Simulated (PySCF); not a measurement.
In(H)3(MeCN) (C2H6InN), SMILES CC#N.[InH3] (of its parts, which are bonded in the computed structure), neutral, multiplicity 1.

Coordinates come from a B3LYP-D3(BJ)/def2-SVP optimisation. The structure was generated by enumeration; whether it is a known compound was not checked. The def2 effective core potentials stand for the cores of In; spin–orbit coupling is left out.

Two levels are set side by side: PBE/def2-TZVP (PySCF) and M06-2X/def2-TZVP (PySCF). Same geometry, gas phase. Differences are taken from unrounded values.

```csv
quantity,M06-2X
orbital gap (eV),8.53
highest occupied level (eV),-8.18
lowest empty level (eV),0.35
dipole moment (D),7.25
mean polarisability (bohr³),70.2
```

Problem. What does PBE give, and how far is it from M06-2X? (Estimate from the structure and the level; the computed values follow.)

Solution. 
```csv
quantity,PBE,PBE minus M06-2X
orbital gap (eV),4.55,-3.98
highest occupied level (eV),-5.98,2.20
lowest empty level (eV),-1.43,-1.78
dipole moment (D),7.05,-0.19
mean polarisability (bohr³),74.7,4.5
```

PBE's occupied levels lie high since its potential decays too fast outside the molecule; exact exchange lowers them and widens the gap. PBE's more diffuse valence density responds more strongly to a field. Differences between two approximate levels are no errors against the true value.

Rough cost on one machine, each run with all the roots and properties that it gave: M06-2X against PBE about 3 times.
